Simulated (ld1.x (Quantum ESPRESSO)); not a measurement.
**Pu (Z = 94): excitation energies, all-electron against ultrasoft**

```
Element                 : plutonium (Pu)
Generator               : ld1.x (Quantum ESPRESSO) 7.5
Type                    : ultrasoft
Functional              : PBE
Relativity              : scalar-relativistic
Frozen core             : [Xe] 4f14 5d10
Valence charge          : 16
Reference configuration : 5f6 6s2 6p6 6d0 7s2 7p0
Partial waves           : 6s (bound): rcut 1.80, rcutus 2.20 bohr; 7s (bound): rcut 1.80, rcutus 2.20 bohr; 6p (bound): rcut 2.30, rcutus 2.90 bohr; 7p (bound, empty): rcut 2.30, rcutus 2.90 bohr; 6d (bound, empty): rcut 3.25, rcutus 3.95 bohr; 6d channel at 0.25 Ry: rcut 3.25, rcutus 3.95 bohr; 5f (bound): rcut 0.90, rcutus 1.10 bohr; 5f channel at 0.2 Ry: rcut 0.90, rcutus 1.10 bohr
Local potential         : all-electron potential smoothed inside 2.20 bohr (lloc = -1)
Core correction         : Bessel-smoothed model core, default radius (core density twice the valence density)
Augmentation charge     : PSQ, inside the norm-conserving radii
```

Energies are relative to the spin-unpolarised reference configuration 5f6 6s2 6p6 6d0 7s2 7p0; without spin polarisation the order of configurations can differ from experiment. Not all tests gave a result: test run stopped at test 4 of 7 (negative rho).

Its overlap operator is not positive definite in a basis up to 400 Ry (lowest eigenvalue s -0.73, p -0.11), so the file is unfit for use: the generalised eigenproblem breaks down once the basis is large enough, and its test numbers describe a broken file.

| valence configuration | charge | ΔE all-electron (eV) | error AE − PS (meV) |
| --- | --- | --- | --- |
| 5f6 6s2 6p6 6d0 7s1 7p0 | +1 | 6.327 | -18 |
| 5f6 6s2 6p6 6d0 7s0 7p0 | +2 | 18.047 | -94 |
| 5f5 6s2 6p6 6d0 7s0 7p0 | +3 | 39.710 | -54 |

Note: ghost state, extra bound levels that the all-electron valence spectrum of the same l lacks: d at -6.8 eV (s, p not tested). A true bound ghost makes a file unfit for plane-wave use.

The calculation behind this needed 2.4 s on one thread (processor not recorded).
